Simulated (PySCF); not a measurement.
A series of related molecules.

All values: wB97X-D/def2-SVPD (PySCF) at PBE0-D3(BJ)/def2-SVP geometries, gas phase, one conformer each. Core orbitals are frozen in the response; Δα² is half the sum of the squared differences of the principal polarisabilities. The calculation is non-relativistic, for bromine too.

Task: Rank by HOMO–LUMO gap, highest first.
A. `[NH2][Cu]<-[C-]#[O+]`
B. `[O+]#[C-]->[Cu][SiH3]`
C. `CC(C)(C)[O][Cu]<-[C-]#[O+]`
D. `[O+]#[C-]->[Cu][F]`
E. `[O+]#[C-]->[Cu][OH]`
F. `[O+]#[C-]->[Cu][N]=C=S`

Result: D (9.63 eV), E (8.45 eV), C (7.76 eV), B (7.50 eV), A (7.26 eV), F (6.90 eV).

Task: Rank by dipole moment, lowest first.
A. `[NH2][Cu]<-[C-]#[O+]`
B. `CC(C)(C)[O][Cu]<-[C-]#[O+]`
C. `[O+]#[C-]->[Cu][SiH3]`
D. `[O+]#[C-]->[Cu][SH]`
E. `[O+]#[C-]->[Cu][N]=C=S`
F. `[O+]#[C-]->[Cu][Br]`

Result: A (2.01 D), B (3.40 D), D (4.74 D), C (4.94 D), F (5.26 D), E (7.82 D).

Task: Rank by HOMO energy, highest first.
A. `[O+]#[C-]->[Cu][OH]`
B. `[O+]#[C-]->[Cu][N]=C=S`
C. `[O+]#[C-]->[Cu][SiH3]`
D. `N#[C][Cu]<-[C-]#[O+]`
E. `[O+]#[C-]->[Cu][Br]`
F. `[NH2][Cu]<-[C-]#[O+]`

Result: F (-7.66 eV), B (-8.20 eV), C (-8.40 eV), A (-9.06 eV), E (-9.26 eV), D (-10.46 eV).

All values together:

```json
{"SMILES": "[O+]#[C-]->[Cu][Cl]", "change": "parent", "formula": "CClCuO", "μ (D)": "5.32", "HOMO (eV)": "-9.70", "LUMO (eV)": "-0.99", "α (Å³)": "7.47", "Δα (Å³)": "5.66", "electrons": "60", "α per electron (Å³)": "0.125", "ΔSCF removal energy (eV)": "–"}
{"SMILES": "[CH3][Cu]<-[C-]#[O+]", "change": "anion: Cl to Me", "formula": "C2H3CuO", "μ (D)": "3.23", "HOMO (eV)": "-8.36", "LUMO (eV)": "-0.48", "α (Å³)": "7.81", "Δα (Å³)": "4.57", "electrons": "52", "α per electron (Å³)": "0.150", "ΔSCF removal energy (eV)": "8.65"}
{"SMILES": "CC(C)(C)[O][Cu]<-[C-]#[O+]", "change": "anion: Cl to OtBu", "formula": "C5H9CuO2", "μ (D)": "3.40", "HOMO (eV)": "-8.36", "LUMO (eV)": "-0.60", "α (Å³)": "13.90", "Δα (Å³)": "7.27", "electrons": "84", "α per electron (Å³)": "0.166", "ΔSCF removal energy (eV)": "–"}
{"SMILES": "[O+]#[C-]->[Cu][SH]", "change": "anion: Cl to SH", "formula": "CHCuOS", "μ (D)": "4.74", "HOMO (eV)": "-8.22", "LUMO (eV)": "-0.89", "α (Å³)": "9.28", "Δα (Å³)": "6.88", "electrons": "60", "α per electron (Å³)": "0.155", "ΔSCF removal energy (eV)": "–"}
{"SMILES": "[O+]#[C-]->[Cu][Br]", "change": "anion: Cl to Br", "formula": "CBrCuO", "μ (D)": "5.26", "HOMO (eV)": "-9.26", "LUMO (eV)": "-1.00", "α (Å³)": "8.89", "Δα (Å³)": "6.62", "electrons": "78", "α per electron (Å³)": "0.114", "ΔSCF removal energy (eV)": "–"}
{"SMILES": "[O+]#[C-]->[Cu][SiH3]", "change": "anion: Cl to SiH3", "formula": "CH3CuOSi", "μ (D)": "4.94", "HOMO (eV)": "-8.40", "LUMO (eV)": "-0.89", "α (Å³)": "10.93", "Δα (Å³)": "6.00", "electrons": "60", "α per electron (Å³)": "0.182", "ΔSCF removal energy (eV)": "–"}
{"SMILES": "[O+]#[C-]->[Cu][N]=C=S", "change": "anion: Cl to NCS", "formula": "C2CuNOS", "μ (D)": "7.82", "HOMO (eV)": "-8.20", "LUMO (eV)": "-1.30", "α (Å³)": "12.80", "Δα (Å³)": "16.32", "electrons": "72", "α per electron (Å³)": "0.178", "ΔSCF removal energy (eV)": "–"}
{"SMILES": "[O+]#[C-]->[Cu][OH]", "change": "anion: Cl to OH", "formula": "CHCuO2", "μ (D)": "3.76", "HOMO (eV)": "-9.06", "LUMO (eV)": "-0.61", "α (Å³)": "6.22", "Δα (Å³)": "4.59", "electrons": "52", "α per electron (Å³)": "0.120", "ΔSCF removal energy (eV)": "9.45"}
{"SMILES": "[NH2][Cu]<-[C-]#[O+]", "change": "anion: Cl to NH2", "formula": "CH2CuNO", "μ (D)": "2.01", "HOMO (eV)": "-7.66", "LUMO (eV)": "-0.40", "α (Å³)": "7.67", "Δα (Å³)": "6.54", "electrons": "52", "α per electron (Å³)": "0.147", "ΔSCF removal energy (eV)": "–"}
{"SMILES": "C[S][Cu]<-[C-]#[O+]", "change": "anion: Cl to SMe", "formula": "C2H3CuOS", "μ (D)": "4.36", "HOMO (eV)": "-7.67", "LUMO (eV)": "-0.83", "α (Å³)": "11.37", "Δα (Å³)": "7.81", "electrons": "68", "α per electron (Å³)": "0.167", "ΔSCF removal energy (eV)": "–"}
{"SMILES": "N#[C][Cu]<-[C-]#[O+]", "change": "anion: Cl to CN", "formula": "C2CuNO", "μ (D)": "7.73", "HOMO (eV)": "-10.46", "LUMO (eV)": "-1.37", "α (Å³)": "7.33", "Δα (Å³)": "6.24", "electrons": "56", "α per electron (Å³)": "0.131", "ΔSCF removal energy (eV)": "–"}
{"SMILES": "[O+]#[C-]->[Cu][F]", "change": "anion: Cl to F", "formula": "CCuFO", "μ (D)": "4.92", "HOMO (eV)": "-10.45", "LUMO (eV)": "-0.82", "α (Å³)": "5.04", "Δα (Å³)": "3.48", "electrons": "52", "α per electron (Å³)": "0.097", "ΔSCF removal energy (eV)": "10.81"}
```

A dash marks a removal energy that wasn't run or isn't settled.

Task: Give the shifts from the parent, `[O+]#[C-]->[Cu][Cl]`.

Result: 
| SMILES | change in μ (D) | change in HOMO (eV) | change in LUMO (eV) | change in mean α (Å³) |
| --- | --- | --- | --- | --- |
| [CH3][Cu]<-[C-]#[O+] | -2.09 | +1.34 | +0.51 | +0.34 |
| CC(C)(C)[O][Cu]<-[C-]#[O+] | -1.92 | +1.34 | +0.39 | +6.43 |
| [O+]#[C-]->[Cu][SH] | -0.58 | +1.48 | +0.10 | +1.81 |
| [O+]#[C-]->[Cu][Br] | -0.06 | +0.44 | -0.01 | +1.42 |
| [O+]#[C-]->[Cu][SiH3] | -0.38 | +1.30 | +0.10 | +3.46 |
| [O+]#[C-]->[Cu][N]=C=S | +2.50 | +1.50 | -0.31 | +5.33 |
| [O+]#[C-]->[Cu][OH] | -1.56 | +0.64 | +0.38 | -1.25 |
| [NH2][Cu]<-[C-]#[O+] | -3.31 | +2.04 | +0.59 | +0.20 |
| C[S][Cu]<-[C-]#[O+] | -0.96 | +2.03 | +0.16 | +3.90 |
| N#[C][Cu]<-[C-]#[O+] | +2.41 | -0.76 | -0.38 | -0.14 |
| [O+]#[C-]->[Cu][F] | -0.40 | -0.75 | +0.17 | -2.43 |

Task: How closely does the mean polarisability follow the number of electrons in this set?

Result: The correlation coefficient is 0.80; α per electron runs from 0.097 to 0.182 Å³.

Run times: 12 timed runs behind this (TDDFT wB97X-D/def2-SVPD; inputs of 4 to 17 atoms) took 6.8 s to 2.4 min of wall time each (median 19 s), on one thread of AMD EPYC or Arm Neoverse V1 (where recorded). Some hosts were shared, so the times are rough.
